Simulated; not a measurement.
The numbers below are computed, except where a source is named.
Ionisation ladder of einsteinium, from Es XVII to Es XX. Each ion is in the ground configuration listed by NIST, and IE = E(next ion) - E(this ion). Code: a radial shooting solver on a logarithmic mesh with Libxc functionals. Model: Dirac Kohn-Sham, PBE, spin-unpolarised, spherical densities, point nucleus; open shells fill j = l - 1/2 first.

species   configuration  E (hartree)  IE, Delta-SCF (eV)  IE, NIST (eV)    kind  error (eV)
Es XVII        [Hg] 5f3  -33931.5164              304.74            317  theory       -12.3
Es XVIII       [Hg] 5f2  -33920.3173              331.24            342  theory       -10.8
Es XIX         [Hg] 5f1  -33908.1445              358.36            367  theory        -8.6
Es XX              [Hg]  -33894.9750              405.01            398  theory        +7.0

Reference values: NIST Atomic Spectra Database (exp. = measured, semi-emp. = semi-empirical, theory = theoretical value adopted there). The ionisation energy per charge of the ion left behind rises most, in proportion, at Es XX ([Hg]), from 18.861 to 20.250 eV. Spin polarisation and multiplet splitting are left out, so open shells lie too high by an amount that depends on their filling.

Beside tabulated values, note that spin-unpolarised runs miss the spin-polarisation part of the exchange energy of open shells.

Cost: 5 timed runs behind this needed 0.23 to 4.4 s of wall time each (median 0.25 s), on one thread (processor not recorded).
